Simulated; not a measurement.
Calculated with an electronic-structure code (gas phase, PBE0-D4/def2-TZVP geometries, no zero-point term in ΔE). CCSD(T)/CBS adds triple-zeta CCSD(T) − MP2 to the extrapolated MP2 energy (def2 sets, frozen cores). Functionals use def2-TZVPP. B3LYP here is the variant with VWN-RPA as its local correlation; programs differ in this. For Ge outer-core shells are correlated without core-valence functions, which leaves a few kJ/mol of doubt a bond. Scalar relativity is left out up to krypton. Each species was taken in one conformer, which may not be the lowest.

Reaction (substitution at a C–C bond): `C[CH](F)[AlH2]` + `O[SiH2][GeH3]` → `CO[SiH2][GeH3]` + `F[CH2][AlH2]`

Question: Is it downhill or uphill in electronic energy at CCSD(T)/CBS, and by how much? (Best estimate.)

Answer: Computed: Uphill: ΔE = +14.6 kcal/mol.

Question: What do these levels give: PBE0-D4, B3LYP-D4, r2SCAN0-D4, B3LYP, CCSD/def2-SVP, MP2/CBS(def2)? (Estimate.)

Answer: Computed: PBE0-D4 14.1, B3LYP-D4 12.6, r2SCAN0-D4 14.4, B3LYP 12.9, CCSD/def2-SVP 12.8, MP2/CBS(def2) 15.7 kcal/mol.

Largest T1 diagnostic among the species: 0.012.

Leaving LDA and LC-ωPBE aside and taking each functional with its dispersion term where it has one, the values, not all of them listed here, spread over 2.7 kcal/mol, from BLYP-D4 to PBE-QIDH. LDA lies +0.9 kcal/mol from PBE without D4. In def2-TZVPP, CCSD(T) changes the Hartree–Fock value by +2.0 kcal/mol (the triples alone add +0.1 kcal/mol) and MP2 changes it by +3.1 kcal/mol.

Wall times of runs on species here (7 to 12 atoms): BLYP-D4/def2-TZVPP single point (4 runs), 1.4 to 4.4 s each; B3LYP-D4/def2-TZVPP single point (4 runs), 2.1 to 11 s each; r2SCAN0-D4/def2-TZVPP single point (4 runs), 2.9 to 10 s each; PBE0-D4/def2-TZVP vibrational analysis (4 runs), 45 s to 3.3 min each. They ran on 2 to 4 threads of Arm Neoverse V1 (where recorded). Some hosts were shared with other jobs. The program was a development build.
